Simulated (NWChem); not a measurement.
Species: BNH₆O; SMILES of its parts BO.N

```xyz
9

B     -0.6060     0.2480    -0.0036
H     -1.2721     0.1791     1.0298
H     -1.2785     0.1840    -1.0367
O      0.4265     1.2324     0.0318
H      0.5081     1.6734    -0.8148
N      0.1913    -1.2361     0.0297
H      0.7762    -1.3736    -0.7958
H     -0.4659    -2.0136     0.0993
H      0.8021    -1.2539     0.8478
```
Atoms are numbered in this order, from 1.

Results from NWChem. The geometry was optimised at PBE0/def2-SVP. Atomic charges in e: unrestrained fits to the electrostatic potential beside Mulliken populations; buried atoms are poorly determined by the fit.

**Question.** Estimate the computed values for B3LYP/def2-SVP. Quantities: ESP B1; Mulliken B1; ESP O4; Mulliken O4; ESP N6; Mulliken N6; relative RMS misfit of the potential (%).

**Answer.** The ESP B1 comes out as 0.47 and the Mulliken B1 is -0.02. The ESP O4 is -0.70. The Mulliken O4 is -0.25, the ESP N6 is -0.19 and the Mulliken N6 comes out as 0.02. The relative RMS misfit of the potential (%) is 14.
